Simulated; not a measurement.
NbS(OiPr)3 (C9H21NbO3S). The state is a singlet with charge 0. Geometry PBE-D4/def2-SVP, basis def2-TZVP.

```
run  HOMO (eV)  LUMO (eV)
  A      -8.12      -0.36
  B      -7.32      -1.24
  C      -7.14      -1.30
  D      -9.63       2.25
  E      -6.23      -1.95
  F      -5.98      -2.03
```

In the def2 sets Nb takes a core potential; there is no spin–orbit coupling. Single mean-field runs in def2-TZVP are fitted with def2-universal-jkfit.

Q: The runs used BHLYP, HF, PBE, PBE0, r2SCAN, r2SCAN0. Estimate which is which.

A: A BHLYP (50 % exact exchange); B r2SCAN0 (25 % exact exchange); C PBE0 (25 % exact exchange); D HF (100 % exact exchange); E r2SCAN (0 % exact exchange); F PBE (0 % exact exchange). Exact exchange lowers occupied and raises empty levels; among semilocal functionals meta-GGAs tend to open the gap a little, and such runs are hard to tell apart. The gap grows from 3.95 eV (PBE) to 11.88 eV (HF).

Time and hardware: 6 timed runs behind this (inputs of 35 atoms) took 2.8 to 7 s of wall time each (median 6 s), on one NVIDIA H100 GPU, with 2 threads of AMD EPYC 7R13. For example: PBE-D4/def2-TZVP single point, 7 s. The hosts and some GPUs were shared, and the program was a development build.
